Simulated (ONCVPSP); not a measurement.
# How hard is this hafnium ONCV potential?

```
Element                 : Hf (Z = 72)
Generator               : ONCVPSP 4.0.1
Type                    : optimised norm-conserving Vanderbilt (ONCV)
Functional              : PBE
Relativity              : scalar-relativistic
Frozen core             : [Kr] 4d10 4f14
Valence charge          : 12
Reference configuration : 5s2 5p6 5d2 (charge +2)
Partial waves           : 5s: rc 1.50 bohr, ncon 4, nbas 7, qcut 6.4 1/bohr, 2 projectors, debl 2.8 Ha; 5p: rc 1.40 bohr, ncon 3, nbas 7, qcut 5.2 1/bohr, 2 projectors, debl 3.2 Ha; 5d: rc 2.95 bohr, ncon 4, nbas 9, qcut 5.8 1/bohr, 2 projectors, debl 1.3 Ha
Local potential         : polynomial inside 1.15 bohr (lpopt 3, dvloc0 0 Ha)
Core correction         : none
```

In the s channel the program set the typed energies aside and used -3.017, 0.250 Ha.

For each optimised wave give the share of its norm inside rc, the residual kinetic energy above qcut (Ha) and the cutoffs (Ha) for errors of 10, 1, 0.1 and 0.01 mHa per electron.

```tsv
wave	norm inside rc	residual KE	10 mHa	1 mHa	0.1 mHa	0.01 mHa
5s	0.844	7.1e-04	15.5	19.9	49.5	62.1
s projector 2	0.035	3.4e-04	13.0	18.3	30.7	61.4
5p	0.602	4.1e-03	7.6	53.2	110.9	not reached
p projector 2	0.044	2.2e-03	7.4	17.0	52.1	92.4
5d	0.841	1.9e-08	7.8	10.1	12.1	13.6
d projector 2	0.212	2.1e-07	8.2	10.7	12.9	14.5
```

The occupied waves need 53 Ha and 111 Ha for 1 and 0.1 mHa. 1 of 4 tests not solved or not reliable.

The ONCVPSP run behind this needed 5.7 s of wall time on one thread (processor not recorded).
